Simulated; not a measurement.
Ionisation ladder of europium, from Eu44+ to Eu62+. Each ion is in the ground configuration listed by NIST, and IE = E(next ion) - E(this ion), with E = 0 for the bare nucleus. Method: scalar-relativistic Kohn-Sham, r2SCAN, spin-polarised, spherical densities, finite nucleus; open shells are filled with parallel spins first (spin-orbit coupling, left out, can overturn this in heavy ions); meta-GGA in the generalised Kohn-Sham scheme; Fermi nuclear charge, rms radius 5.1115 fm; computed with a radial shooting solver on a logarithmic mesh with Libxc functionals.

species  configuration  E (hartree)  IE, Delta-SCF (eV)  -e(HOMO) (eV)     HOMO  IE, NIST (eV)    kind  error (eV)
Eu44+         [Ar] 3d1   -9162.9003              3488.9         3435.5    3d up           3510  theory       -21.1
Eu45+             [Ar]   -9034.6842              3880.4         3834.1       3p           3823  theory       +57.4
Eu46+     [Ne] 3s2 3p5   -8892.0835              3975.6         3929.8  3p down           3921  theory       +54.6
Eu47+     [Ne] 3s2 3p4   -8745.9813              4068.9         4024.4  3p down           4031  theory       +37.9
Eu48+     [Ne] 3s2 3p3   -8596.4534              4203.7         4155.9    3p up           4131  theory       +72.7
Eu49+     [Ne] 3s2 3p2   -8441.9699              4301.6         4254.3    3p up           4400  theory       -98.4
Eu50+     [Ne] 3s2 3p1   -8283.8876              4397.5         4351.5    3p up           4513  theory      -115.5
Eu51+         [Ne] 3s2   -8122.2839              4736.1         4700.5       3s           4729  theory        +7.1
Eu52+         [Ne] 3s1   -7948.2370              4844.4         4808.5    3s up           4838  theory        +6.4
Eu53+             [Ne]   -7770.2102             11109.5        10980.4       2p          10880  theory      +229.5
Eu54+     [He] 2s2 2p5   -7361.9426             11373.1        11245.8  2p down          11153  theory      +220.1
Eu55+     [He] 2s2 2p4   -6943.9895             11629.0        11506.5  2p down          11457  theory      +172.0
Eu56+     [He] 2s2 2p3   -6516.6307             12012.9        11878.3    2p up          11739  theory      +273.9
Eu57+     [He] 2s2 2p2   -6075.1651             12285.6        12152.9    2p up          12718  theory      -432.4
Eu58+     [He] 2s2 2p1   -5623.6787             12550.4        12422.6    2p up          13050  theory      -499.6
Eu59+         [He] 2s2   -5162.4600             13483.5        13395.4       2s          13462  theory       +21.5
Eu60+         [He] 2s1   -4666.9494             13756.6        13667.1    2s up        13738.6  theory       +18.0
Eu61+             [He]   -4161.4032               56037          55656       1s        55865.9  theory      +171.4
Eu62+              1s1   -2102.0697               57200          56815    1s up        57120.6  theory       +79.6

Reference values: NIST Atomic Spectra Database (exp. = measured, semi-emp. = semi-empirical, theory = theoretical value adopted there). The ionisation energy per charge of the ion left behind rises most, in proportion, at Eu61+ ([He]), from 225.52 to 903.83 eV. Open shells are spherical and high-spin; term and fine-structure splittings are not resolved. Spin-orbit splitting is averaged out at the scalar-relativistic level.

Time and hardware: 19 timed runs behind this took 0.02 to 0.11 s of wall time each (median 0.07 s), on one thread (processor not recorded).
